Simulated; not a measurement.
trans-Zr(py)2Cl4 (C10H10Cl4N2Zr). The state is a singlet with charge 0. Geometry PBE-D4/def2-SVP; atoms count from 1.

```xyz
27

C    -1.6249   -2.8176    0.1524
C    -2.0235   -4.1280   -0.1294
C    -1.3595   -4.8364   -1.1406
C    -0.3180   -4.2057   -1.8353
C     0.0232   -2.8925   -1.4969
C    -0.0083    3.2551   -0.0651
C     0.3312    4.5817    0.2182
C     1.3570    4.8376    1.1388
C     2.0067    3.7533    1.7452
C     1.6106    2.4545    1.4113
Cl   -1.5912    0.3060    1.8104
Cl    1.7365    0.1956   -1.6902
Cl   -1.7014    0.5764   -1.6340
Cl    1.5648   -1.0811    1.5163
N    -0.6195   -2.2127   -0.5202
N     0.6215    2.2119    0.5214
Zr    0.0019   -0.0007    0.0008
H    -2.1104   -2.2155    0.9369
H    -2.8462   -4.5796    0.4428
H    -1.6511   -5.8692   -1.3850
H     0.2322   -4.7199   -2.6359
H     0.8320   -2.3487   -2.0104
H    -0.8050    2.9964   -0.7807
H    -0.2076    5.3983   -0.2828
H     1.6468    5.8712    1.3816
H     2.8166    3.9033    2.4729
H     2.0856    1.5664    1.8578
```

In the def2 sets Zr takes a core potential; there is no spin–orbit coupling. Single mean-field runs in def2-TZVP are fitted with def2-universal-jkfit. The restricted singlet is unstable towards broken spin symmetry in Hartree–Fock (as tested in another run); at PBE0-D4/def2-TZVP this wasn't settled. Another isomer (singlet) lies 0.14 eV lower at PBE0-D4/def2-TZVP; other spin states weren't run for this one.

Q: Estimate the Mulliken populations from the PBE0/def2-TZVP orbitals of the program.

A: 
```csv
atom,charge (e),d electrons
C1,0.05,–
C2,-0.10,–
C3,-0.11,–
C4,-0.10,–
C5,0.05,–
C6,0.05,–
C7,-0.10,–
C8,-0.11,–
C9,-0.10,–
C10,0.05,–
Cl11,-0.40,–
Cl12,-0.40,–
Cl13,-0.40,–
Cl14,-0.40,–
N15,-0.23,–
N16,-0.23,–
Zr17,0.90,1.91
H18,0.18,–
H19,0.15,–
H20,0.15,–
H21,0.15,–
H22,0.18,–
H23,0.18,–
H24,0.15,–
H25,0.15,–
H26,0.15,–
H27,0.18,–
```
Mulliken values depend strongly on the basis.

Q: And the Mayer bond orders between heavy atoms (over 0.3)?

A: Cl11–Zr17 1.01 (2.43 Å); Cl12–Zr17 1.01 (2.43 Å); Cl13–Zr17 1.01 (2.43 Å); Cl14–Zr17 1.01 (2.43 Å); N15–Zr17 0.51 (2.36 Å); N16–Zr17 0.51 (2.36 Å); C1–C2 1.45 (1.40 Å); C1–N15 1.30 (1.35 Å); C2–C3 1.43 (1.40 Å); C3–C4 1.43 (1.40 Å); C4–C5 1.45 (1.40 Å); C5–N15 1.30 (1.35 Å); C6–C7 1.45 (1.40 Å); C6–N16 1.30 (1.35 Å); C7–C8 1.43 (1.40 Å); C8–C9 1.43 (1.40 Å); C9–C10 1.45 (1.40 Å); C10–N16 1.30 (1.35 Å).
